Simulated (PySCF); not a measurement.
**Computed vibrations of [Ce(CH3)3]+**

[Ce(CH3)3]+ (singlet). PySCF 2.14.0, RKS PBE0, Ce lcecp-2-SVP with ECP46, C def2-SVP, H def2-SVP; non-relativistic Hamiltonian with scalar-relativistic core potentials where named; density fitting; no spin-orbit coupling. Central differences of gradients.

```xyz
13

Ce    0.0000    0.0000    0.0000
C     2.2991   -0.0370    0.0000
H     2.6824    0.5194   -0.8820
H     2.6824    0.5194    0.8820
H     2.7654   -1.0388    0.0000
C    -1.1175    2.0096    0.0000
H    -1.7910    2.0634   -0.8820
H    -1.7910    2.0634    0.8820
H    -0.4831    2.9143    0.0000
C    -1.1816   -1.9726    0.0000
H    -0.8914   -2.5828   -0.8820
H    -0.8914   -2.5828    0.8820
H    -2.2824   -1.8755    0.0000
```

Run from Python with OMP_NUM_THREADS=2. Where DIIS fails, smearing, a level shift and second-order steps follow.
It took 120 s on 2 threads of Arm Neoverse V1, on a shared host.

Problem. What are the harmonic wavenumbers and infrared intensities?

Solution. Modes are labelled in C3h; negative numbers are unstable modes, those under 60 cm⁻¹ near the noise; a finer grid moves soft modes by up to 10 cm⁻¹.
```
cm⁻¹  km/mol  symmetry
-210       –       a''
 -74       –       e''
 -74       –       e''
 -51       –       a''
 135     0.0        e'
 135     0.0        e'
 294    21.2       a''
 314     0.0       e''
 314     0.0       e''
 425     0.0        a'
 483   102.1        e'
 483   102.1        e'
 514     0.0        a'
 632    39.0        e'
 632    39.0        e'
1175    21.6        e'
1175    21.6        e'
1183     0.0        a'
1366    27.4        e'
1366    27.4        e'
1366     0.0        a'
1372    59.8       a''
1375     0.0       e''
1375     0.0       e''
2982    32.6        e'
2982    32.6        e'
2984     0.0        a'
3068     0.0       e''
3068     0.0       e''
3069     0.4       a''
3124     0.0        a'
3125     0.6        e'
3125     0.6        e'
```

Problem. Is this a minimum?

Solution. No: 4 unstable; the lowest moves the atoms so:
```
Ce   0.00  0.00 -0.04
C    0.00  0.00  0.15
H   -0.17 -0.25 -0.09
H    0.17  0.25 -0.09
H    0.00  0.00  0.34
C    0.00  0.00  0.15
H    0.30 -0.02 -0.09
H   -0.30  0.02 -0.09
H    0.00  0.00  0.34
C    0.00  0.00  0.15
H   -0.13  0.27 -0.09
H    0.13 -0.27 -0.09
H    0.00  0.00  0.34
```
